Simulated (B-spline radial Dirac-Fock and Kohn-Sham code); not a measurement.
Electron momentum distribution of Cf⁷⁷⁺: Compton profiles

System: californium as Cf⁷⁷⁺, [Ar] 3d3.

Calculated with a radial B-spline solver, using the impulse approximation on configuration-average Dirac-Fock orbitals. pz is in atomic units of momentum; subshell profiles are per electron, for a selection of subshells; open shells are spread over both j values by their weights.

```
 pz   J total   J 3p1/2   J 3p3/2   J 3d5/2
  7    0.4247    0.0272    0.0295    0.0213
 10    0.3637    0.0235    0.0240    0.0207
 15    0.2560    0.0143    0.0122    0.0176
 20    0.1758   0.00643   0.00455    0.0125
 30   0.09435   0.00137   0.00167   0.00431
 40   0.05521   0.00117   0.00149   0.00121
 60   0.02121  0.000685  0.000519  0.000104
100  0.005485  0.000116  4.42e-05  2.23e-06
```

Q: What is the peak value J(0), and which subshell contributes most to it?

A: J(0) = 0.4898. The 3p3/2 subshell gives the largest part, 26 %.

Mean momentum ⟨p⟩ by subshell (a.u.): 1s1/2 127, 2s1/2 45.2, 2p1/2 58.2, 2p3/2 44.9, 3s1/2 23.5, 3p1/2 27.7, 3p3/2 23.8, 3d3/2 28.4, 3d5/2 27.3.
